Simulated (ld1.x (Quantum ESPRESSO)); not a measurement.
# Logarithmic derivatives: Pr (Z = 59), PAW

```
Element                 : praseodymium (Pr)
Generator               : ld1.x (Quantum ESPRESSO) 7.5
Type                    : PAW
Functional              : PBEsol
Relativity              : scalar-relativistic
Frozen core             : [Kr] 4d10 5s2
Valence charge          : 11
Reference configuration : 4f2 5p6 5d0 6s0 6p0 (charge +3)
Partial waves           : 6s (bound, empty): rcut 2.15, rcutus 2.65 bohr; 6s channel at -0.05 Ry: rcut 2.15, rcutus 2.65 bohr; 5p (bound): rcut 2.55, rcutus 2.85 bohr; 6p (bound, empty): rcut 2.55, rcutus 2.85 bohr; 5d (bound, empty): rcut 1.90, rcutus 2.40 bohr; 5d channel at 3.1 Ry: rcut 1.90, rcutus 2.40 bohr; 4f (bound): rcut 1.15, rcutus 1.50 bohr; 4f channel at -0.25 Ry: rcut 1.15, rcutus 1.50 bohr
Local potential         : all-electron potential smoothed inside 2.94 bohr (lloc = -2)
Core correction         : a·sin(br)/r model core, default radius (ld1.x builds one for every PAW set, though the input has nlcc=.false.)
Augmentation charge     : PSQ, inside the norm-conserving radii
```

The phase is arctan(r·u′/u) with u = r·R(r), unwrapped; energies in Ry, scanned from -5 to 5 Ry. A pole is an energy at which the radial function vanishes at the test radius. The pseudo phase is shifted by a multiple of π to meet the all-electron one at the reference energy, and phase errors are pseudo minus all-electron; the curves can meet again beyond the range given. Levels narrower than the energy grid can be missing from the lists of poles.

Problem. For each channel, where are the poles, and over which energies does the pseudopotential scatter like the atom?

Solution.

```tsv
channel	radius (bohr)	reference energy (Ry)	poles, all-electron	poles, pseudo	unbroken range about the reference energy with phases within 0.05 rad	phase error 1 Ry above the reference energy (rad)
s	3.21	-1.53	-4.79, 0.38	0.38	-4.6 to 2.6	-0.003
p	3.21	-1.19	-3.35, 1.48	-3.35, 1.36	below 2.7	-0.006
d	3.21	-1.75	-1.31, 3.44	-1.31, 3.44	the whole range	+0.000
f	3.21	-2.19	-2.17, 1.13	-2.17, 1.16	below 2.5	+0.001
```

The ghost test of this file was not conclusive. Its overlap operator is not positive definite in a basis up to 400 Ry (lowest eigenvalue s -0.52), so the file is unfit for use: the generalised eigenproblem breaks down once the basis is large enough, and its test numbers describe a broken file.

Phases in the d channel:

```json
{"E (Ry)": "-5.00", "all-electron": "1.399", "pseudo": "1.399"}
{"E (Ry)": "-4.74", "all-electron": "1.391", "pseudo": "1.391"}
{"E (Ry)": "-4.48", "all-electron": "1.383", "pseudo": "1.383"}
{"E (Ry)": "-4.22", "all-electron": "1.372", "pseudo": "1.372"}
{"E (Ry)": "-3.96", "all-electron": "1.360", "pseudo": "1.360"}
{"E (Ry)": "-3.70", "all-electron": "1.345", "pseudo": "1.345"}
{"E (Ry)": "-3.44", "all-electron": "1.326", "pseudo": "1.326"}
{"E (Ry)": "-3.18", "all-electron": "1.300", "pseudo": "1.300"}
{"E (Ry)": "-2.92", "all-electron": "1.263", "pseudo": "1.263"}
{"E (Ry)": "-2.66", "all-electron": "1.204", "pseudo": "1.204"}
{"E (Ry)": "-2.40", "all-electron": "1.089", "pseudo": "1.089"}
{"E (Ry)": "-2.14", "all-electron": "0.755", "pseudo": "0.755"}
{"E (Ry)": "-1.88", "all-electron": "-0.593", "pseudo": "-0.593"}
{"E (Ry)": "-1.62", "all-electron": "-1.354", "pseudo": "-1.354"}
{"E (Ry)": "-1.36", "all-electron": "-1.550", "pseudo": "-1.550"}
{"E (Ry)": "-1.10", "all-electron": "-1.643", "pseudo": "-1.643"}
{"E (Ry)": "-0.84", "all-electron": "-1.709", "pseudo": "-1.709"}
{"E (Ry)": "-0.58", "all-electron": "-1.768", "pseudo": "-1.768"}
{"E (Ry)": "-0.32", "all-electron": "-1.834", "pseudo": "-1.833"}
{"E (Ry)": "-0.06", "all-electron": "-1.921", "pseudo": "-1.919"}
{"E (Ry)": "0.20", "all-electron": "-2.058", "pseudo": "-2.056"}
{"E (Ry)": "0.46", "all-electron": "-2.321", "pseudo": "-2.317"}
{"E (Ry)": "0.72", "all-electron": "-2.906", "pseudo": "-2.898"}
{"E (Ry)": "0.98", "all-electron": "-3.721", "pseudo": "-3.715"}
{"E (Ry)": "1.24", "all-electron": "-4.169", "pseudo": "-4.166"}
{"E (Ry)": "1.50", "all-electron": "-4.372", "pseudo": "-4.371"}
{"E (Ry)": "1.76", "all-electron": "-4.481", "pseudo": "-4.480"}
{"E (Ry)": "2.02", "all-electron": "-4.549", "pseudo": "-4.549"}
{"E (Ry)": "2.28", "all-electron": "-4.596", "pseudo": "-4.596"}
{"E (Ry)": "2.54", "all-electron": "-4.631", "pseudo": "-4.631"}
{"E (Ry)": "2.80", "all-electron": "-4.659", "pseudo": "-4.659"}
{"E (Ry)": "3.06", "all-electron": "-4.683", "pseudo": "-4.683"}
{"E (Ry)": "3.32", "all-electron": "-4.704", "pseudo": "-4.704"}
{"E (Ry)": "3.58", "all-electron": "-4.722", "pseudo": "-4.722"}
{"E (Ry)": "3.84", "all-electron": "-4.740", "pseudo": "-4.740"}
{"E (Ry)": "4.10", "all-electron": "-4.758", "pseudo": "-4.757"}
{"E (Ry)": "4.36", "all-electron": "-4.776", "pseudo": "-4.775"}
{"E (Ry)": "4.62", "all-electron": "-4.795", "pseudo": "-4.795"}
{"E (Ry)": "4.88", "all-electron": "-4.817", "pseudo": "-4.816"}
```

The calculation behind this needed 1.2 s (wall time) on one thread (processor not recorded).
